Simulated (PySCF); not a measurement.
Another site gives an ion 58162.78 eV lower (`O[SiH2]Br`) at the level CAM-B3LYP-D3(BJ)/def2-TZVPD (PySCF).

Excitations are Tamm–Dancoff values on a coarser integration grid.

Z-matrix (Å, degrees):
```
Si
O 1 1.6319
H 2 0.9654 1 115.25
H 1 1.4777 2 111.19 3 119.25
H 1 1.4778 4 109.15 2 -123.06
C 1 1.8828 4 108.47 5 -117.96
H 6 1.0905 1 120.04 4 59.09
S 6 1.6088 7 118.51 1 -179.99
```
Charge 0, multiplicity 1.

**Question.** Give the S1–T1 gap (TDA), HOMO, dipole moment, HOMO–LUMO gap, S1 excitation (TDA), T1 excitation (TDA), total energy and LUMO at the level TPSSh-D3(BJ)/def2-TZVPD // CAM-B3LYP-D3(BJ)/def2-TZVPD (PySCF).

**Answer.** 
```yaml
S1–T1 gap (TDA): 0.64 eV
HOMO: -6.22 eV
dipole_moment: 1.32 D
HOMO–LUMO gap: 2.78 eV
S1 excitation (TDA): 2.17 eV
T1 excitation (TDA): 1.53 eV
total_energy: -803.5546 Ha
LUMO: -3.45 eV
```
